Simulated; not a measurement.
The numbers below are computed, except where a source is named.
Question: Successive ionisation energies (eV) of one element, from differences of total energies of ions in their ground configurations, starting at charge 62: 6764.0, 7073.9, 7241.3, 7410.2, 7580.3, 8046.7, 8192.9, 8339.5, 8486.2, 9360.5, 9521.6. Level of theory: Dirac Kohn-Sham, PBE, spin-unpolarised, spherical densities, point nucleus; open shells fill j = l - 1/2 first (a radial shooting solver on a logarithmic mesh with Libxc functionals). Which element is it?

Answer: Astatine (Z = 85). The first species listed is At62+ in [Ar] 3d5, the last At72+ in [Ne] 3s2 3p1.

Cost: 12 timed runs behind this needed 0.07 to 5 s of wall time each (median 0.08 s), on one thread (processor not recorded).
